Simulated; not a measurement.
Geometry optimisation of Te₂Ru₃C₉O₉⁺, that is Ru3(CO)9Te2 with one electron fewer.

```yaml
crystal:
  periodic: [false, false, false]
  atoms:
    - {symbol: Ru, position_ang: [-0.483380, 0.929394, -0.797245]}
    - {symbol: C, position_ang: [-2.358864, 1.179417, -0.796409]}
    - {symbol: O, position_ang: [-3.503812, 1.351928, -0.891080]}
    - {symbol: C, position_ang: [-0.171742, 0.720803, -2.652124]}
    - {symbol: O, position_ang: [-0.071823, 0.635453, -3.806502]}
    - {symbol: C, position_ang: [-0.080067, 2.770984, -0.775446]}
    - {symbol: O, position_ang: [0.144958, 3.909425, -0.788936]}
    - {symbol: Ru, position_ang: [1.798840, -0.867874, -0.834902]}
    - {symbol: C, position_ang: [2.788790, -2.153329, 0.099491]}
    - {symbol: O, position_ang: [3.408403, -2.939790, 0.685972]}
    - {symbol: C, position_ang: [1.810726, -1.777050, -2.509367]}
    - {symbol: O, position_ang: [1.838520, -2.346954, -3.517550]}
    - {symbol: C, position_ang: [3.230099, 0.294954, -1.316464]}
    - {symbol: O, position_ang: [4.096045, 1.004724, -1.613304]}
    - {symbol: Ru, position_ang: [-1.222844, -0.197235, 1.774501]}
    - {symbol: C, position_ang: [-1.562367, 1.362713, 2.814684]}
    - {symbol: O, position_ang: [-1.771632, 2.315073, 3.440277]}
    - {symbol: C, position_ang: [-0.755869, -1.362477, 3.164540]}
    - {symbol: O, position_ang: [-0.457768, -2.073669, 4.031606]}
    - {symbol: C, position_ang: [-3.060186, -0.694154, 1.696403]}
    - {symbol: O, position_ang: [-4.174998, -1.008808, 1.674319]}
    - {symbol: Te, position_ang: [1.273967, 0.728416, 1.287668]}
    - {symbol: Te, position_ang: [-0.714985, -1.781903, -0.370125]}
basis:
  gaussian: {orbitals: def2-SVP}
total_charge: 1
magnetization: {spin_polarized: true, initial_magnetization: 1}
hamiltonian: {xc: pbe, dispersion: d4}
scf: {lower_state_search: "off"}
output: {orbitals: {seedname: orbitals}}
relax: {f_tol: 0.03, max_steps: 70}
```

```sh
$ dft run in.yaml --threads 2 --pin off --events-out ev --progress --plain --max-ram 32768MiB --backend cuda --devices 0, --max-vram 18GiB
```

It prints (some lines left out):

```
Functional definition: PBE
mean field -50047.96117707 eV, -1839.2286495307 hartree, gradient 5.2e-6 eV, S^2 0.753844; 0 other end points of the search recorded, 0 dependent functions left out
relax step   1: F+E_penalty+E_count = -50049.72316655 eV  Δ(F+E_penalty+E_count) = +0.000e0 eV  max|allowed force component| = 1.183e0 eV/Å  Δτ_max = 0.0000 Å  (36 SCF iters, accepted)
mean field -50048.20810737 eV, -1839.2377240519 hartree, gradient 5.2e-6 eV, S^2 0.753237; 0 other end points of the search recorded, 0 dependent functions left out
relax step   2: F+E_penalty+E_count = -50049.94401067 eV  Δ(F+E_penalty+E_count) = -2.208e-1 eV  max|allowed force component| = 5.362e-1 eV/Å  Δτ_max = 0.1948 Å  (33 SCF iters, accepted)
mean field -50048.32360343 eV, -1839.2419684540 hartree, gradient 2.3e-6 eV, S^2 0.752808; 0 other end points of the search recorded, 0 dependent functions left out
relax step   3: F+E_penalty+E_count = -50050.04108735 eV  Δ(F+E_penalty+E_count) = -9.708e-2 eV  max|allowed force component| = 6.461e-1 eV/Å  Δτ_max = 0.1309 Å  (33 SCF iters, accepted)
mean field -50048.34732514 eV, -1839.2428402106 hartree, gradient 2.2e-6 eV, S^2 0.752517; 0 other end points of the search recorded, 0 dependent functions left out
relax step   4: F+E_penalty+E_count = -50050.08596671 eV  Δ(F+E_penalty+E_count) = -4.488e-2 eV  max|allowed force component| = 2.212e-1 eV/Å  Δτ_max = 0.0913 Å  (33 SCF iters, accepted)
mean field -50048.35915984 eV, -1839.2432751278 hartree, gradient 1.8e-6 eV, S^2 0.752480; 0 other end points of the search recorded, 0 dependent functions left out
relax step   5: F+E_penalty+E_count = -50050.10501673 eV  Δ(F+E_penalty+E_count) = -1.905e-2 eV  max|allowed force component| = 1.061e-1 eV/Å  Δτ_max = 0.1147 Å  (31 SCF iters, accepted)
mean field -50048.36686513 eV, -1839.2435582921 hartree, gradient 2.9e-6 eV, S^2 0.752568; 0 other end points of the search recorded, 0 dependent functions left out
relax step   6: F+E_penalty+E_count = -50050.11692624 eV  Δ(F+E_penalty+E_count) = -1.191e-2 eV  max|allowed force component| = 1.826e-1 eV/Å  Δτ_max = 0.1982 Å  (31 SCF iters, accepted)
mean field -50048.37152230 eV, -1839.2437294398 hartree, gradient 1.9e-6 eV, S^2 0.752556; 0 other end points of the search recorded, 0 dependent functions left out
relax step   7: F+E_penalty+E_count = -50050.12068760 eV  Δ(F+E_penalty+E_count) = -3.761e-3 eV  max|allowed force component| = 7.261e-2 eV/Å  Δτ_max = 0.0405 Å  (27 SCF iters, accepted)
mean field -50048.37681403 eV, -1839.2439239073 hartree, gradient 3.5e-6 eV, S^2 0.752568; 0 other end points of the search recorded, 0 dependent functions left out
relax step   8: F+E_penalty+E_count = -50050.12313143 eV  Δ(F+E_penalty+E_count) = -2.444e-3 eV  max|allowed force component| = 5.805e-2 eV/Å  Δτ_max = 0.0661 Å  (27 SCF iters, accepted)
mean field -50048.37914867 eV, -1839.2440097037 hartree, gradient 1.3e-6 eV, S^2 0.752594; 0 other end points of the search recorded, 0 dependent functions left out
relax step   9: F+E_penalty+E_count = -50050.12423431 eV  Δ(F+E_penalty+E_count) = -1.103e-3 eV  max|allowed force component| = 4.716e-2 eV/Å  Δτ_max = 0.0482 Å  (28 SCF iters, accepted)
mean field -50048.37898945 eV, -1839.2440038528 hartree, gradient 2.6e-6 eV, S^2 0.752583; 0 other end points of the search recorded, 0 dependent functions left out
relax step  10: F+E_penalty+E_count = -50050.12474458 eV  Δ(F+E_penalty+E_count) = -5.103e-4 eV  max|allowed force component| = 3.480e-2 eV/Å  Δτ_max = 0.0213 Å  (26 SCF iters, accepted)
mean field -50048.37883603 eV, -1839.2439982146 hartree, gradient 2.3e-6 eV, S^2 0.752576; 0 other end points of the search recorded, 0 dependent functions left out
relax step  11: F+E_penalty+E_count = -50050.12524015 eV  Δ(F+E_penalty+E_count) = -4.956e-4 eV  max|allowed force component| = 3.894e-2 eV/Å  Δτ_max = 0.0255 Å  (26 SCF iters, accepted)
mean field -50048.37960057 eV, -1839.2440263107 hartree, gradient 1.5e-6 eV, S^2 0.752576; 0 other end points of the search recorded, 0 dependent functions left out
relax step  12: F+E_penalty+E_count = -50050.12560055 eV  Δ(F+E_penalty+E_count) = -3.604e-4 eV  max|allowed force component| = 3.615e-2 eV/Å  Δτ_max = 0.0324 Å  (26 SCF iters, accepted)
mean field -50048.38013931 eV, -1839.2440461090 hartree, gradient 2.2e-6 eV, S^2 0.752575; 0 other end points of the search recorded, 0 dependent functions left out
relax step  13: F+E_penalty+E_count = -50050.12583043 eV  Δ(F+E_penalty+E_count) = -2.299e-4 eV  max|allowed force component| = 2.409e-2 eV/Å  Δτ_max = 0.0268 Å  (25 SCF iters, accepted)
mean field -50048.38000182 eV, -1839.2440410566 hartree, gradient 1.9e-6 eV, S^2 0.752579; 0 other end points of the search recorded, 0 dependent functions left out
relax step  14: F+E_penalty+E_count = -50050.12604160 eV  Δ(F+E_penalty+E_count) = -2.112e-4 eV  max|allowed force component| = 1.724e-2 eV/Å  Δτ_max = 0.0338 Å  (26 SCF iters, accepted)
Total energy: -50050.12612406 eV, -1839.3082098654 hartree
Atom 0 at    -0.576841     1.111876    -0.955827 Å, force    -0.011386     0.006915    -0.003413 eV/Å
Atom 1 at    -2.458869     1.351269    -1.001846 Å, force    -0.004633     0.001788    -0.005990 eV/Å
Atom 2 at    -3.603476     1.496580    -1.036629 Å, force     0.006669    -0.003028     0.003718 eV/Å
Atom 3 at    -0.340614     0.886071    -2.825154 Å, force    -0.002358     0.001067    -0.008825 eV/Å
Atom 4 at    -0.203620     0.749962    -3.963248 Å, force     0.001146    -0.001694     0.011319 eV/Å
Atom 5 at    -0.224756     2.984559    -1.024242 Å, force     0.005731    -0.005666     0.004267 eV/Å
Atom 6 at    -0.046806     4.121299    -1.107333 Å, force    -0.002359     0.002952    -0.002379 eV/Å
Atom 7 at     1.682550    -0.821419    -0.679168 Å, force     0.013705    -0.013491     0.005297 eV/Å
Atom 8 at     2.501237    -2.141243     0.379173 Å, force    -0.016566     0.012817    -0.000982 eV/Å
Atom 9 at     2.980181    -2.942130     1.058025 Å, force     0.006921    -0.004209    -0.002219 eV/Å
Atom 10 at     1.823531    -1.848921    -2.286194 Å, force     0.001543    -0.009001     0.005683 eV/Å
Atom 11 at     1.934503    -2.463911    -3.254138 Å, force    -0.000908     0.007681    -0.002887 eV/Å
Atom 12 at     3.313186     0.110444    -1.048057 Å, force     0.013744     0.006140     0.000122 eV/Å
Atom 13 at     4.296903     0.657784    -1.292919 Å, force    -0.013047    -0.005105    -0.000150 eV/Å
Atom 14 at    -1.052919    -0.217886     1.676941 Å, force     0.000520    -0.009158     0.010849 eV/Å
Atom 15 at    -1.372772     1.147517     2.979372 Å, force     0.000358     0.009607     0.013667 eV/Å
Atom 16 at    -1.591039     1.962593     3.763766 Å, force     0.000149    -0.008594    -0.011769 eV/Å
Atom 17 at    -0.452172    -1.483201     2.930165 Å, force     0.005428     0.007655    -0.017235 eV/Å
Atom 18 at    -0.050112    -2.262917     3.679910 Å, force    -0.005711     0.000428     0.004609 eV/Å
Atom 19 at    -2.866979    -0.818842     1.757648 Å, force     0.002402    -0.010603     0.005374 eV/Å
Atom 20 at    -3.961462    -1.171250     1.831000 Å, force     0.000314     0.008619    -0.003565 eV/Å
Atom 21 at     1.190209     1.170673     1.081912 Å, force    -0.001271    -0.000040    -0.002482 eV/Å
Atom 22 at    -0.919854    -1.578867    -0.663149 Å, force    -0.000392     0.004922    -0.003008 eV/Å
Dipole moment:     0.073445    -0.075014     0.104833 e Å
Checks for a lower state left out: stability, starts, cluster_reference, orbital_swaps, neighbouring_geometries, increment
```

Hardware: 2 threads of AMD EPYC 7R13 on a shared host and a share (18 GiB) of an NVIDIA H100 80GB HBM3. Wall time 66 s.

In the def2 sets Ru, Te take a core potential; there is no spin–orbit coupling.
